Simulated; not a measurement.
Relaxation of Ti(NEt2)F3 (C₄H₁₀F₃NTi) with RKS r2SCAN-D4/def2-SVP.

```sh
$ dft run in.yaml --threads 4 --pin off --events-out ev --progress --plain --max-ram 4787MiB
```

```yaml
crystal:
  periodic: [false, false, false]
  atoms:
    - {symbol: Ti, position_ang: [0.018150, -0.074580, -1.867530]}
    - {symbol: N, position_ang: [-0.275370, -0.113920, -0.078180]}
    - {symbol: C, position_ang: [0.140060, -1.294080, 0.655530]}
    - {symbol: C, position_ang: [1.607510, -1.638420, 0.344170]}
    - {symbol: C, position_ang: [-0.227480, 1.162420, 0.621670]}
    - {symbol: C, position_ang: [-1.625870, 1.789210, 0.663030]}
    - {symbol: H, position_ang: [-0.501010, -2.138880, 0.358390]}
    - {symbol: H, position_ang: [0.020800, -1.132210, 1.736290]}
    - {symbol: H, position_ang: [1.708860, -1.864340, -0.725330]}
    - {symbol: H, position_ang: [2.245710, -0.787130, 0.589110]}
    - {symbol: H, position_ang: [1.930770, -2.502760, 0.920850]}
    - {symbol: H, position_ang: [0.140380, 1.019950, 1.647680]}
    - {symbol: H, position_ang: [0.462480, 1.854370, 0.097500]}
    - {symbol: H, position_ang: [-1.995620, 1.911020, -0.356380]}
    - {symbol: H, position_ang: [-2.305410, 1.134990, 1.207190]}
    - {symbol: H, position_ang: [-1.598790, 2.759700, 1.152670]}
    - {symbol: F, position_ang: [1.641780, 0.479130, -2.066780]}
    - {symbol: F, position_ang: [-1.052530, 1.106300, -2.511130]}
    - {symbol: F, position_ang: [-0.334420, -1.670750, -2.388750]}
basis:
  gaussian: {orbitals: def2-SVP}
hamiltonian: {xc: r2scan, dispersion: d4}
scf: {lower_state_search: "off"}
output: {orbitals: {seedname: orbitals}}
relax: {f_tol: 0.02, max_steps: 100}
```

It took 75 s on 4 threads of Arm Neoverse V2 on a shared host.

Positions (Å) and forces (eV/Å) at steps 1, 2, 3, 4, 5, 6, 7, 8, 9, 10, 13, 15 of 15:

```xyz
19
step=1 energy=-37053.2127 eV
Ti    0.018   -0.075   -1.868   -0.424    0.105    0.126
N    -0.275   -0.114   -0.078    0.089    0.053    1.168
C     0.140   -1.294    0.656    0.449   -0.453   -0.310
C     1.608   -1.638    0.344   -0.641    0.139    0.139
C    -0.227    1.162    0.622   -0.753    0.464   -0.368
C    -1.626    1.789    0.663    0.567   -0.213   -0.026
H    -0.501   -2.139    0.358   -0.072   -0.116    0.118
H     0.021   -1.132    1.736   -0.172    0.035    0.148
H     1.709   -1.864   -0.725    0.184   -0.120   -0.064
H     2.246   -0.787    0.589    0.262    0.196    0.012
H     1.931   -2.503    0.921    0.196   -0.392    0.160
H     0.140    1.020    1.648    0.270   -0.055    0.061
H     0.462    1.854    0.098    0.108    0.041    0.170
H    -1.996    1.911   -0.356   -0.158    0.082   -0.235
H    -2.305    1.135    1.207   -0.300   -0.208    0.184
H    -1.599    2.760    1.153   -0.039    0.448    0.203
F     1.642    0.479   -2.067    1.403    0.404   -0.312
F    -1.053    1.106   -2.511   -0.856    1.051   -0.587
F    -0.334   -1.671   -2.389   -0.113   -1.461   -0.586
19
step=2 energy=-37053.4211 eV
Ti   -0.023   -0.042   -1.938   -0.155    0.049    0.180
N    -0.227   -0.101   -0.104    0.206   -0.005    0.129
C     0.157   -1.304    0.631    0.229   -0.172    0.100
C     1.636   -1.694    0.432   -0.357    0.152   -0.135
C    -0.232    1.186    0.595   -0.198    0.174    0.029
C    -1.631    1.801    0.692    0.241   -0.242   -0.089
H    -0.487   -2.144    0.321   -0.023   -0.011   -0.019
H    -0.036   -1.140    1.708   -0.065    0.016   -0.010
H     1.826   -1.963   -0.623    0.006    0.009    0.078
H     2.295   -0.854    0.691    0.078    0.046    0.039
H     1.907   -2.561    1.051   -0.021   -0.045    0.048
H     0.188    1.037    1.605    0.082    0.003    0.015
H     0.448    1.901    0.087    0.014   -0.026   -0.002
H    -2.039    1.952   -0.317   -0.059    0.029   -0.043
H    -2.304    1.130    1.241   -0.102   -0.044    0.055
H    -1.602    2.771    1.206    0.030    0.089    0.055
F     1.598    0.565   -2.235    0.302    0.033   -0.114
F    -1.161    1.130   -2.550   -0.282    0.342   -0.147
F    -0.314   -1.669   -2.492    0.075   -0.397   -0.170
19
step=3 energy=-37053.4653 eV
Ti   -0.050   -0.020   -1.986    0.055   -0.010    0.069
N    -0.171   -0.085   -0.131    0.135   -0.046   -0.288
C     0.145   -1.303    0.620    0.091    0.068    0.075
C     1.624   -1.702    0.502   -0.110   -0.041   -0.002
C    -0.195    1.202    0.572   -0.031   -0.037    0.062
C    -1.607    1.770    0.714    0.060   -0.023    0.008
H    -0.497   -2.129    0.263    0.056    0.035   -0.016
H    -0.123   -1.140    1.685    0.018   -0.007   -0.129
H     1.881   -1.964   -0.542   -0.074    0.046    0.144
H     2.290   -0.878    0.815   -0.082   -0.054    0.010
H     1.838   -2.585    1.131   -0.003    0.087   -0.058
H     0.275    1.060    1.565   -0.028    0.033   -0.053
H     0.453    1.933    0.046   -0.057   -0.039   -0.028
H    -2.057    1.930   -0.280    0.044   -0.025    0.065
H    -2.257    1.080    1.279    0.045    0.028   -0.020
H    -1.581    2.738    1.241   -0.017   -0.036   -0.005
F     1.551    0.634   -2.376   -0.239   -0.113    0.042
F    -1.260    1.130   -2.558    0.068   -0.041    0.053
F    -0.260   -1.672   -2.556    0.069    0.177    0.070
19
step=4 energy=-37053.4924 eV
Ti   -0.064   -0.002   -2.034    0.114    0.007    0.007
N    -0.127   -0.071   -0.178    0.079   -0.083   -0.227
C     0.130   -1.293    0.590   -0.068    0.081    0.121
C     1.606   -1.703    0.579    0.016    0.006   -0.034
C    -0.161    1.213    0.529    0.102   -0.020    0.073
C    -1.579    1.733    0.752   -0.046   -0.040   -0.008
H    -0.491   -2.114    0.183    0.071    0.057    0.007
H    -0.216   -1.133    1.635    0.032   -0.013   -0.168
H     1.932   -1.948   -0.450   -0.050    0.039    0.149
H     2.253   -0.889    0.954   -0.099   -0.087   -0.029
H     1.772   -2.597    1.207   -0.034    0.106   -0.068
H     0.372    1.090    1.496   -0.047    0.039   -0.106
H     0.432    1.964   -0.035   -0.088   -0.071    0.015
H    -2.086    1.883   -0.217    0.062   -0.034    0.100
H    -2.177    1.020    1.349    0.077    0.068   -0.060
H    -1.560    2.701    1.283    0.003   -0.066   -0.016
F     1.516    0.666   -2.480   -0.283   -0.101    0.068
F    -1.307    1.140   -2.563    0.140   -0.130    0.080
F    -0.243   -1.661   -2.601    0.020    0.242    0.097
19
step=5 energy=-37053.5239 eV
Ti   -0.067    0.018   -2.094    0.069    0.061   -0.009
N    -0.076   -0.057   -0.245    0.011   -0.141   -0.004
C     0.094   -1.280    0.549   -0.051    0.143    0.080
C     1.567   -1.682    0.678    0.030   -0.025   -0.050
C    -0.108    1.223    0.465    0.105    0.059    0.051
C    -1.532    1.666    0.810   -0.035   -0.085   -0.038
H    -0.484   -2.097    0.074    0.118    0.088    0.058
H    -0.361   -1.119    1.556    0.121   -0.032   -0.272
H     1.994   -1.913   -0.319   -0.113    0.044    0.236
H     2.175   -0.873    1.125   -0.143   -0.098   -0.066
H     1.673   -2.579    1.315   -0.006    0.079   -0.075
H     0.523    1.135    1.381   -0.151    0.060   -0.214
H     0.390    1.999   -0.162   -0.147   -0.164    0.140
H    -2.124    1.797   -0.116    0.133   -0.053    0.174
H    -2.045    0.918    1.449    0.129    0.135   -0.134
H    -1.521    2.628    1.349    0.001   -0.033    0.002
F     1.486    0.697   -2.600   -0.156   -0.035    0.045
F    -1.336    1.158   -2.564    0.109   -0.118    0.040
F    -0.249   -1.638   -2.652   -0.023    0.117    0.037
19
step=6 energy=-37053.5386 eV
Ti   -0.071    0.035   -2.149    0.037    0.106   -0.009
N    -0.045   -0.052   -0.304    0.028   -0.194    0.099
C     0.076   -1.271    0.503   -0.533    0.152    0.125
C     1.518   -1.659    0.771    0.491   -0.031   -0.131
C    -0.077    1.226    0.407    0.564    0.103   -0.004
C    -1.471    1.610    0.863   -0.460   -0.087    0.000
H    -0.448   -2.095   -0.023    0.109    0.134    0.098
H    -0.469   -1.118    1.469    0.147   -0.045   -0.347
H     2.039   -1.881   -0.187   -0.130    0.049    0.341
H     2.073   -0.844    1.277   -0.122   -0.152   -0.110
H     1.574   -2.555    1.415   -0.015    0.091   -0.096
H     0.630    1.173    1.273   -0.196    0.047   -0.280
H     0.336    2.021   -0.263   -0.126   -0.243    0.205
H    -2.137    1.721   -0.018    0.148   -0.043    0.243
H    -1.903    0.839    1.535    0.103    0.209   -0.187
H    -1.457    2.568    1.408    0.004   -0.022   -0.001
F     1.455    0.741   -2.692   -0.102   -0.019    0.036
F    -1.368    1.157   -2.577    0.084   -0.095    0.016
F    -0.256   -1.617   -2.710   -0.030    0.038    0.001
19
step=7 energy=-37053.5549 eV
Ti   -0.077    0.039   -2.168    0.017    0.072   -0.003
N    -0.042   -0.058   -0.324    0.027   -0.152    0.108
C     0.061   -1.276    0.482   -0.112    0.083    0.060
C     1.510   -1.647    0.808    0.086    0.038   -0.079
C    -0.058    1.220    0.384    0.127    0.108    0.013
C    -1.452    1.600    0.885   -0.072   -0.108   -0.043
H    -0.429   -2.103   -0.068    0.096    0.087    0.067
H    -0.526   -1.133    1.419    0.145   -0.047   -0.200
H     2.078   -1.859   -0.121   -0.140    0.046    0.199
H     2.029   -0.829    1.342   -0.095   -0.106   -0.080
H     1.548   -2.546    1.447   -0.011    0.050   -0.043
H     0.676    1.181    1.222   -0.154    0.021   -0.148
H     0.325    2.012   -0.299   -0.091   -0.137    0.123
H    -2.149    1.699    0.031    0.131   -0.023    0.125
H    -1.855    0.833    1.573    0.070    0.115   -0.107
H    -1.428    2.560    1.425    0.014   -0.007   -0.002
F     1.437    0.762   -2.716   -0.048   -0.001    0.020
F    -1.384    1.151   -2.581    0.035   -0.048   -0.002
F    -0.264   -1.607   -2.741   -0.025    0.008   -0.009
19
step=8 energy=-37053.5626 eV
Ti   -0.088    0.046   -2.167    0.030    0.046    0.020
N    -0.047   -0.077   -0.325    0.011   -0.092    0.023
C     0.058   -1.288    0.483   -0.049    0.066    0.030
C     1.504   -1.644    0.826    0.047    0.012   -0.038
C    -0.051    1.209    0.370    0.039    0.052    0.030
C    -1.437    1.602    0.879   -0.032   -0.061   -0.029
H    -0.413   -2.120   -0.072    0.048    0.044    0.036
H    -0.540   -1.153    1.410    0.069   -0.029   -0.097
H     2.081   -1.846   -0.095   -0.072    0.021    0.112
H     2.007   -0.823    1.367   -0.052   -0.055   -0.043
H     1.545   -2.543    1.463   -0.009    0.026   -0.023
H     0.687    1.177    1.199   -0.069    0.013   -0.085
H     0.326    1.988   -0.327   -0.046   -0.069    0.078
H    -2.137    1.696    0.031    0.067   -0.010    0.067
H    -1.838    0.845    1.576    0.043    0.059   -0.058
H    -1.401    2.565    1.411    0.012   -0.003   -0.004
F     1.412    0.813   -2.690   -0.035   -0.004   -0.006
F    -1.414    1.142   -2.563    0.010   -0.024   -0.009
F    -0.257   -1.589   -2.774   -0.013    0.007   -0.003
19
step=9 energy=-37053.5685 eV
Ti   -0.105    0.064   -2.181    0.011    0.010   -0.042
N    -0.039   -0.094   -0.344    0.030    0.010   -0.011
C     0.052   -1.298    0.469    0.022   -0.038    0.019
C     1.487   -1.637    0.875   -0.031    0.020   -0.030
C    -0.031    1.194    0.345   -0.025    0.019    0.021
C    -1.403    1.591    0.882    0.030   -0.004   -0.002
H    -0.381   -2.137   -0.104    0.019    0.009    0.013
H    -0.582   -1.177    1.370    0.006   -0.003   -0.021
H     2.103   -1.835   -0.017   -0.011    0.005    0.027
H     1.955   -0.811    1.434   -0.015   -0.013   -0.009
H     1.509   -2.533    1.515   -0.008    0.002   -0.005
H     0.725    1.172    1.154   -0.002    0.000   -0.003
H     0.328    1.969   -0.361   -0.002    0.005   -0.006
H    -2.119    1.684    0.051    0.001   -0.002    0.003
H    -1.788    0.841    1.591    0.001    0.005    0.000
H    -1.350    2.557    1.408   -0.002   -0.004   -0.002
F     1.356    0.899   -2.716   -0.052   -0.028    0.020
F    -1.476    1.115   -2.550    0.029   -0.031    0.012
F    -0.240   -1.562   -2.823    0.001    0.038    0.014
19
step=10 energy=-37053.5707 eV
Ti   -0.117    0.072   -2.194    0.000    0.010    0.004
N    -0.022   -0.099   -0.359   -0.005    0.050   -0.023
C     0.049   -1.304    0.452    0.033   -0.026    0.012
C     1.470   -1.631    0.910   -0.026    0.004    0.001
C    -0.013    1.191    0.328   -0.014   -0.015    0.015
C    -1.377    1.581    0.889    0.014    0.005   -0.006
H    -0.351   -2.145   -0.139    0.005    0.015    0.005
H    -0.619   -1.194    1.329    0.008   -0.005   -0.015
H     2.123   -1.818    0.043   -0.013    0.005    0.015
H     1.909   -0.806    1.494   -0.008   -0.011   -0.005
H     1.472   -2.530    1.545    0.008   -0.004   -0.001
H     0.757    1.177    1.124    0.008    0.002    0.005
H     0.328    1.966   -0.386    0.000    0.001   -0.005
H    -2.109    1.665    0.072   -0.007    0.000   -0.004
H    -1.745    0.834    1.609    0.002   -0.006    0.007
H    -1.320    2.551    1.408    0.000    0.001   -0.002
F     1.314    0.946   -2.742   -0.015   -0.008    0.003
F    -1.518    1.092   -2.534    0.010   -0.010    0.001
F    -0.234   -1.548   -2.849   -0.001   -0.007   -0.005
19
step=13 energy=-37053.5727 eV
Ti   -0.138    0.073   -2.220   -0.005    0.006    0.004
N     0.003   -0.094   -0.387   -0.003    0.004   -0.002
C     0.047   -1.309    0.412    0.008   -0.002    0.006
C     1.435   -1.614    0.970   -0.003    0.004   -0.001
C     0.019    1.193    0.305    0.007   -0.004    0.005
C    -1.329    1.568    0.914   -0.002    0.002   -0.005
H    -0.286   -2.147   -0.223   -0.002    0.008   -0.001
H    -0.688   -1.235    1.238    0.002   -0.002   -0.007
H     2.162   -1.745    0.153   -0.005    0.002    0.007
H     1.799   -0.805    1.623    0.000   -0.006   -0.002
H     1.413   -2.540    1.566    0.003    0.001   -0.001
H     0.816    1.189    1.074   -0.001    0.001   -0.002
H     0.325    1.972   -0.420   -0.003   -0.006    0.001
H    -2.095    1.627    0.125   -0.002    0.000    0.000
H    -1.656    0.828    1.661    0.002   -0.003    0.001
H    -1.268    2.546    1.415    0.001    0.002    0.001
F     1.251    0.990   -2.801    0.001    0.001    0.000
F    -1.576    1.049   -2.528    0.003    0.000   -0.001
F    -0.234   -1.548   -2.876   -0.001   -0.009   -0.004
19
step=15 energy=-37053.5729 eV
Ti   -0.145    0.072   -2.229   -0.001    0.002    0.001
N     0.007   -0.093   -0.396    0.000   -0.008   -0.001
C     0.047   -1.311    0.399   -0.004   -0.001    0.002
C     1.424   -1.605    0.989    0.004    0.003   -0.001
C     0.026    1.193    0.297   -0.002    0.001    0.002
C    -1.314    1.562    0.924    0.000   -0.001    0.000
H    -0.264   -2.148   -0.249    0.002    0.002    0.003
H    -0.709   -1.250    1.208    0.004    0.000   -0.003
H     2.173   -1.714    0.189   -0.004    0.001    0.005
H     1.761   -0.803    1.664   -0.003   -0.003   -0.004
H     1.399   -2.540    1.570   -0.001    0.002   -0.002
H     0.835    1.195    1.053    0.000    0.001   -0.001
H     0.318    1.973   -0.434    0.000    0.000    0.000
H    -2.093    1.615    0.147    0.002    0.000    0.002
H    -1.626    0.823    1.678    0.001    0.002   -0.002
H    -1.251    2.542    1.422    0.000   -0.001    0.000
F     1.240    0.992   -2.817    0.000   -0.002   -0.001
F    -1.585    1.046   -2.530    0.001    0.000    0.001
F    -0.243   -1.550   -2.885    0.001    0.003    0.001
```

The relaxation made no stability test and no search for a lower SCF solution.
